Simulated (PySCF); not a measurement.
Species: C₆H₉NS.
Numbering: `[H]/[N:1]=[CH:2]\[C@H:3]1[CH2:4][CH2:5][C:6](=[S:7])[CH2:8]1` (hydrogens: H9 on N1; H10 on C2; H11 on C3; H12, H13 on C4; H14, H15 on C5; H16, H17 on C8)

The same species was optimised twice, with GFN2-xTB and with PBE0-D3(BJ)/def2-SVP (PySCF), and the same property calculations (PySCF, gas phase) were run on both structures.

| coordinate | GFN2-xTB | PBE0-D3(BJ)/def2-SVP | change |
| --- | --- | --- | --- |
| N1=C2 (Å) | 1.251 | 1.266 | +0.015 |
| C5–C6 (Å) | 1.496 | 1.510 | +0.014 |
| C6–C8 (Å) | 1.495 | 1.509 | +0.014 |
| C3–C4 (Å) | 1.541 | 1.544 | +0.003 |
| C3–C8 (Å) | 1.535 | 1.537 | +0.002 |
| C6=S7 (Å) | 1.618 | 1.620 | +0.002 |
| C2–C3 (Å) | 1.505 | 1.506 | +0.001 |
| C4–C5 (Å) | 1.529 | 1.529 | 0.000 |
| C5–C6–C8 (°) | 109.7 | 108.1 | -1.6 |
| C2–C3–C4 (°) | 110.1 | 111.5 | +1.4 |
| C4–C3–C8 (°) | 103.4 | 102.5 | -0.9 |
| C5–C6–S7 (°) | 125.3 | 126.2 | +0.9 |
| C2–C3–C8 (°) | 110.5 | 111.2 | +0.7 |
| S7–C6–C8 (°) | 125.0 | 125.7 | +0.7 |
| C3–C8–C6 (°) | 105.4 | 106.0 | +0.6 |
| N1–C2–C3 (°) | 128.2 | 127.8 | -0.4 |
| N1–C2–C3–C4 (°) | 115 | 116 | +1 |

Rotational constants: A = 3692, B = 993.1, C = 896.1 MHz (GFN2-xTB) against A = 3620, B = 986.2, C = 889.0 MHz (PBE0-D3(BJ)/def2-SVP). Point groups within 0.08 Å: C1 and C1.

On the GFN2-xTB structure: lowest singlet, TDDFT (eV) 2.45 [PBE0/def2-SVPD]; isotropic polarisability (au) 97.2 [PBE0/def2-SVPD]; HOMO (eV) -6.46 [PBE0/def2-SVPD]; LUMO (eV) -2.26 [PBE0/def2-SVPD]; dipole (D) 3.28 [PBE0/def2-SVPD].

Q: What do these properties become on the PBE0-D3(BJ)/def2-SVP structure?

A: 
| property | level | on GFN2-xTB | on PBE0-D3(BJ)/def2-SVP | change |
| --- | --- | --- | --- | --- |
| lowest singlet, TDDFT (eV) | PBE0/def2-SVPD | 2.45 | 2.48 | +0.03 |
| isotropic polarisability (au) | PBE0/def2-SVPD | 97.2 | 98.3 | +1.1 |
| HOMO (eV) | PBE0/def2-SVPD | -6.46 | -6.49 | -0.03 |
| LUMO (eV) | PBE0/def2-SVPD | -2.26 | -2.27 | -0.01 |
| dipole (D) | PBE0/def2-SVPD | 3.28 | 3.30 | +0.02 |
| energy, GFN2-xTB geometry as zero (kcal/mol) | PBE0/def2-SVPD | 0.0 | -1.2 | -1.2 |

The heavy atoms differ by 0.020 Å rms after alignment. Among bonds between heavy atoms N1=C2, C5–C6 and C6–C8 change most and about equally (+0.014 to +0.015 Å). Changes are differences of the printed values. Neither structure is proved a minimum here.

Wall time of the runs with 17 atoms in the input: TDDFT PBE0/def2-SVPD (2 runs), 39 to 61 s each; PBE0-D3(BJ)/def2-SVP geometry optimisation, 74 s. They ran on one thread of Arm Neoverse V1 (where recorded). Each time covers all that its run computed. Some hosts were shared with other jobs.
